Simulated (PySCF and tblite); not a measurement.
Results of a calculation; reference values are marked as such.
Molecule: C₂H₁₀N₃PSi, numbered as in [CH2:1]=[N:2][NH:3][Si@@H:4]([PH2:5])[NH:6][CH3:7].

The mean out-of-plane torsion at P5 (0° is planar) is held and the rest relaxed at GFN2-xTB. Energies: CAM-B3LYP/pcSseg-1 + D3(BJ), IEF-PCM acetone. (tblite 0.8, PySCF 2.14.)

(1) Give the DFT energy and dipole along the out-of-plane angle.

(2) Where is the lowest sampled point, and what does the planar form cost?

Results:

(1) 
```tsv
out-of-plane angle °	E kcal/mol	dipole D
-60	4.17	2.98
-52	1.03	2.82
-40	4.28	2.52
-22	14.62	2.30
0	20.93	2.70
21	14.88	3.43
40	3.52	3.87
52	0.00	3.68
60	2.51	3.51
```

(2) At 52°; the point at 0° lies 20.93 kcal/mol above it.

Run time: the calculation behind this (17 atoms in its input) took 5.1 min (wall time) on one thread of Arm Neoverse V2, with a peak memory of 1.1 GiB. The host was shared with other jobs.
